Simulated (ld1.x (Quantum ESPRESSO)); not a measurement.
## Cu: excitation energies, all-electron against TM semilocal

```
Element                 : copper
Generator               : ld1.x (Quantum ESPRESSO) 7.5
Type                    : norm-conserving Troullier–Martins (semilocal form)
Functional              : PBE
Relativity              : scalar-relativistic
Frozen core             : [Ne]
Valence charge          : 19
Reference configuration : 3s2 3p6 3d9 4s2 4p0
Partial waves           : 3s (bound): rc 0.66 bohr; 3p (bound): rc 0.96 bohr; 3d (bound): rc 1.26 bohr
Local potential         : the d channel
Core correction         : Bessel-smoothed model core inside 0.40 bohr
```

Occupied shells without a wave of their own: 4s. They enter only through the test configuration that unscreens the potential, and ld1.x also counts them in the model core charge.

Energies are relative to the spin-unpolarised reference configuration 3s2 3p6 3d9 4s2 4p0; without spin polarisation the order of configurations can differ from experiment.

ld1.x takes every shell without a wave as core, so the model core holds the 4s electrons as well and exchange and correlation see them twice. This cancels in the reference configuration, but the file is broken for other ones, and its errors say nothing about a proper core correction.

```json
{"valence configuration": "3s2 3p6 3d10 4s1 4p0", "charge": "0", "ΔE all-electron (eV)": "-1.970", "error AE − PS (meV)": "-70"}
{"valence configuration": "3s2 3p6 3d10 4s0 4p0", "charge": "+1", "ΔE all-electron (eV)": "6.178", "error AE − PS (meV)": "-401"}
{"valence configuration": "3s2 3p6 3d9 4s0 4p0", "charge": "+2", "ΔE all-electron (eV)": "27.510", "error AE − PS (meV)": "-747"}
{"valence configuration": "3s2 3p6 3d10 4s0 4p1", "charge": "0", "ΔE all-electron (eV)": "2.167", "error AE − PS (meV)": "-171"}
{"valence configuration": "3s2 3p6 3d7 4s0 4p0", "charge": "+4", "ΔE all-electron (eV)": "126.239", "error AE − PS (meV)": "-1589"}
{"valence configuration": "3s1 3p6 3d10 4s1 4p0", "charge": "+1", "ΔE all-electron (eV)": "120.263", "error AE − PS (meV)": "-251"}
{"valence configuration": "3s2 3p6 3d9 4s1 4p0", "charge": "+1", "ΔE all-electron (eV)": "9.608", "error AE − PS (meV)": "-199"}
```

Levels in the configuration 3s2 3p6 3d9 4s0 4p0:

| level | all-electron (eV) | pseudo (eV) |
| --- | --- | --- |
| 3s | -140.286 | -140.644 |
| 3p | -97.619 | -97.966 |
| 3d | -29.628 | -30.012 |

Run time: the run behind this took 2.1 s (wall time) on one thread (processor not recorded).
